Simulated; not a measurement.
`[CH3][Ga]([SiH3])[GeH]([CH3])[SiH3]`, charge 0, multiplicity 1.

(1) Give a relaxed structure at PBE0-D4/def2-TZVP. (An estimate is asked.)

Answers

(1) The program gave:
Z-matrix (Å, degrees):
```
C
Ga 1 1.976
H 1 1.090 2 112.7
H 1 1.095 2 108.5 3 119.8
H 1 1.093 2 110.9 3 -122.9
Si 2 2.421 1 122.7 3 -13.1
Ge 2 2.452 1 118.9 3 169.6
H 6 1.491 2 113.9 1 -14.3
H 6 1.493 2 109.2 1 105.7
H 6 1.491 2 111.1 1 -136.3
C 7 1.972 2 114.2 1 -16.5
Si 7 2.387 2 108.2 1 105.3
H 7 1.548 2 110.6 1 -139.1
H 11 1.091 7 110.4 2 178.1
H 11 1.091 7 110.0 2 57.9
H 11 1.091 7 110.2 2 -61.8
H 12 1.491 7 110.0 2 -59.6
H 12 1.488 7 110.5 2 59.3
H 12 1.489 7 112.0 2 -179.5
```
This is one stationary point; other conformers may exist.

Wall-clock time of a run on this molecule (19 atoms): PBE0-D4/def2-TZVP relaxation, 1.8 min. It ran on one NVIDIA H100 GPU, with 4 threads of AMD EPYC 7R13. The host and GPU were shared, and the program was a development build.
